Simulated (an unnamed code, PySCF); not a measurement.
Molecule: C5H8 (charge 0, singlet). SMILES: C(/C=C\C)=C
Geometry from a B3LYP-D3(BJ)/def2-TZVP (unnamed code) optimisation:
```xyz
13

C      2.3767    -0.1883     0.1609
C      1.0501    -0.3386     0.1786
C      0.1174     0.6739    -0.2797
C     -1.2188     0.5882    -0.2895
C     -2.0607    -0.5604     0.1651
H      3.0414    -0.9663     0.5113
H      2.8364     0.7220    -0.2065
H      0.6386    -1.2683     0.5559
H      0.5694     1.5897    -0.6497
H     -1.7699     1.4435    -0.6685
H     -2.7426    -0.2459     0.9609
H     -2.6871    -0.9258    -0.6541
H     -1.4742    -1.3980     0.5379
```

Property: atomisation energy, in kcal/mol. Conventions: no spin-orbit coupling; non-relativistic; atomisation electronic, to ground-state atoms; dispersion terms only where a functional's name holds one; valence correlation only; 6-311+G** with 5d; LANL2DZ all-electron up to Ne; UHF or UKS for open shells; 6-31G* and kin with 6d, 5d where marked. Ab initio and DFT rows: single points at B3LYP-D3(BJ) geometries (unnamed code). The Hartree-Fock reference of C=C/C=C\C is unstable towards a lower, spin-broken solution.

```tsv
level	program	atomisation energy (kcal/mol)
HF/LANL2DZ	unnamed code	936.7
PBE/STO-3G	unnamed code	1575.5
PBE/def2-SVP	unnamed code	1345.5
BP86/6-31G* (5d)	PySCF	1346.7
B3LYP/6-31G	unnamed code	1284.3
B3LYP/6-31+G*	unnamed code	1292.6
PBE0/6-31G*	unnamed code	1316.4
PBE0/6-311+G**	unnamed code	1309.7
MP2/3-21G	unnamed code	1148.6
r2SCAN-D4/def2-TZVPD	unnamed code + dftd4	1311.2
PBE0/def2-TZVPD	unnamed code	1315.0
```

No value to compare with is used here. The 9 habitual levels span 936.7 (HF/LANL2DZ) to 1575.5 kcal/mol (PBE/STO-3G); r2SCAN-D4/def2-TZVPD gives 1311.2.

The levels are drawn from those run, B3LYP/6-31G* more often than the rest, none by its result; left out are runs that failed, that the program found above a lower state of the same kind, or whose <S^2> lies over 0.5 above the pure value.
